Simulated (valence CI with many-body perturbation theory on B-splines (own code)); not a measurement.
Results of a calculation; reference values are marked as such.
From CI to CI+MBPT in Rg XLVI

Level of theory: valence CI with perturbative core correlation (CI+MBPT): six valence electrons over a frozen Dirac-Fock core [Kr] 4d10 4f14, radial functions for each j: 9 s, 9 p, 8 d, 6 f, 3 g, 1 h, with the one-electron correlation potential Σ1, the two-electron term Σ2, the three-electron term Σ3, Breit, model QED; selected CI, second order for the rest, scaled by the run's own slope (own B-spline code, finite nucleus).

The last digits are not significant, and no measured levels were compared; by estimate large intervals hold to a few tenths of a per cent, small ones and those within an open d or f shell to about a per cent. The list stops below the first excitations out of the core. The start configuration was taken from a lighter ion of the sequence.

Each rung adds one term. CI alone is the Dirac-Coulomb CI over the frozen core; QED comes last and gives the full result, which names the levels. Energies are above (5s^2 5p1/2^2 5p3/2^2) J=2 on the same rung, in cm⁻¹.

Levels are named by their leading jj configuration (3d3/2^4 stands for four electrons in 3d with j = 3/2), which in mixed levels can hold well under half, so a name can repeat and another be missing.

| Level | CI alone | + Σ1 | + Σ2 | + Σ3 | + Breit | Full |
| --- | --- | --- | --- | --- | --- | --- |
| (5s^2 5p1/2^2 5p3/2^2) J=0 | 63937 | 63964 | 62114 | 61823 | 62125 | 62128 |
| (5s^2 5p1/2^2 5p3/2 5d3/2) J=2 | 1332410 | 1333720 | 1334240 | 1334490 | 1332840 | 1328710 |
| (5s^2 5p1/2^2 5p3/2 5d3/2) J=0 | 1351120 | 1352430 | 1352290 | 1352540 | 1351260 | 1347120 |
| (5s^2 5p1/2^2 5p3/2 5d3/2) J=1 | 1360470 | 1361800 | 1360690 | 1360940 | 1359310 | 1355160 |
| (5s^2 5p1/2^2 5p3/2 5d3/2) J=3 | 1361640 | 1362970 | 1363120 | 1363210 | 1361360 | 1357230 |
| (5s^2 5p1/2^2 5p3/2 5d5/2) J=4 | 1678310 | 1681300 | 1682590 | 1682880 | 1676560 | 1673110 |
| (5s^2 5p1/2^2 5p3/2 5d5/2) J=2 | 1714380 | 1717410 | 1714940 | 1715350 | 1709130 | 1705640 |
| (5s^2 5p1/2^2 5p3/2 5d5/2) J=3 | 1790240 | 1793310 | 1784220 | 1784480 | 1778190 | 1774730 |
| (5s^2 5p1/2^2 5p3/2 5d5/2) J=1 | 1813770 | 1816840 | 1809950 | 1809870 | 1803920 | 1800460 |
| (5s^2 5p1/2 5p3/2^3) J=1 | 1999840 | 2008960 | 2017740 | 2018200 | 1996750 | 1996800 |
| (5s^2 5p1/2 5p3/2^3) J=2 | 2028760 | 2037890 | 2045900 | 2046150 | 2024550 | 2024600 |
| (5s^2 5p1/2^2 5d3/2^2) J=2 | 2687680 | 2690300 | 2690530 | 2690940 | 2687620 | 2679330 |
| (5s^2 5p1/2^2 5d3/2^2) J=0 | 2751000 | 2753650 | 2752050 | 2752160 | 2749010 | 2740690 |

(1) How does the ionisation energy move along the ladder, and which term matters most?

## Answers

(1) CI alone 1865.7, + Σ1 1868.0, + Σ2 1869.5, + Σ3 1869.1, + Breit 1867.5, + QED 1867.1 eV. The largest step is Σ1, 2.3 eV.

Timing: the run behind this needed 7.7 min of wall time on one thread of Intel Xeon at 2.3 GHz. The host was shared with other jobs, which can slow a run.
